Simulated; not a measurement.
Reactions of CH$_{9}$NOSi$_{2}$, SMILES `N[SiH2][SiH2]CO`.

Isolated molecules relaxed with PBE0-D4/def2-TZVP; ΔE leaves out vibrations. CCSD(T)/CBS is the MP2 limit (def2-TZVPP, def2-QZVPP) plus CCSD(T) − MP2 in def2-TZVPP, frozen cores. This one scheme is used for every species. For Se outer-core shells are correlated without core-valence functions, which leaves a few kJ/mol of doubt a bond. Scalar relativity is left out up to krypton. One conformer a species, not always the lowest.

Task: Order these by ΔE at CCSD(T)/CBS, lowest first. (An estimate is asked.)
A. `N[SiH2][SiH2]CO` + `COCCO` → `CO[SiH2][SiH2]N` + `OCCCO`
B. `N[SiH2][SiH2]CO` + `C=N` → `N=C[SiH2][SiH2]N` + CH₃OH
C. `N[SiH2][SiH2]CO` + `BN` → `BN[SiH2]CO` + `N[SiH3]`
D. `N[SiH2][SiH2]CO` + `O[SiH2][Se][SiH3]` → `N[SiH2][Se][SiH3]` + `OC[SiH2][SiH2]O`
E. `N[SiH2][SiH2]CO` + `CBNC` → `CN[SiH2][SiH2]N` + `CBCO`
F. `N[SiH2][SiH2]CO` + `BNC(C)=O` → `BN[SiH2]CO` + `CC(=O)[SiH2]N`
G. `N[SiH2][SiH2]CO` + `C=C(O)C=N` → `N=C[SiH2][SiH2]N` + `C=C(O)CO`

Result: A (-134.0 kJ/mol), C (-49.8 kJ/mol), F (-35.5 kJ/mol), B (-22.2 kJ/mol), D (-3.0 kJ/mol), G (+12.5 kJ/mol), E (+86.2 kJ/mol).

Largest T1 diagnostic: 0.015, for `BNC(C)=O`.

Wall times of runs on species here: CCSD(T)/def2-TZVPP single point (20 runs), 2.1 s to 6.6 min each. They ran on 2 to 4 threads of various AMD EPYC, Arm Neoverse and Intel Xeon processors (where recorded), plus one NVIDIA H100 GPU for 2 of the runs. Some shared hosts and GPUs; development build.
